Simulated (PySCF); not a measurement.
C$_{3}$H$_{9}$AlO (SMILES C[O][Al]([CH3])[CH3]), singlet, geometry from GFN2-xTB (such geometries of metal compounds can be far from the true shape); B3LYP/6-31G, IEF-PCM(water) in PySCF.

Starting point, a job that works:

Here is a job for PySCF.
```python
from pyscf import gto, scf, dft, solvent

mol = gto.M(
    atom='''
Al    0.131729    0.140354    0.468486
C    -0.208809   -1.162437    1.946554
H     0.318818   -2.105734    1.779248
H    -1.269959   -1.416601    2.020919
H     0.103202   -0.784977    2.921294
C     0.950277    1.952355    0.680546
H     1.871878    2.046706    0.099224
H     1.196386    2.185761    1.717276
H     0.281436    2.739127    0.320194
O    -0.300217   -0.320405   -1.061743
C    -0.662958   -0.705704   -2.352551
H    -0.152837   -1.633230   -2.625225
H    -1.742429   -0.869243   -2.406298
H    -0.388300    0.071559   -3.070304
''',
    basis='6-31g',
    charge=0,
    spin=0,
    verbose=4,
)

mf = dft.RKS(mol)
mf.xc = 'b3lyp'
mf = mf.PCM()
mf.with_solvent.method = 'IEF-PCM'
mf.with_solvent.eps = 78.3553
mf.kernel()
```

It converges to -437.38926 Eh.

Edit:
```diff
 mf = mf.PCM()
-mf.with_solvent.method = 'IEF-PCM'
+mf.with_solvent.method = 'IEFPCM-SMD'
 mf.with_solvent.eps = 78.3553
```

Question: Predict the outcome of the edited job.

Answer: The model's name is misspelt. The program stops before any SCF cycle: `RuntimeError: Unknown implicit solvent model: IEFPCM-SMD`.

Edit:
```diff
 mf.with_solvent.method = 'IEF-PCM'
-mf.with_solvent.eps = 78.3553
+mf.with_solvent.eps = 1.78
 mf.kernel()
```

Question: What does the program do after this edit?

Answer: The optical dielectric constant of water was typed for the static one. The run ends without an error, but with the wrong result: -437.38624 Eh against -437.38926 Eh for the correct input (1.89 kcal/mol).
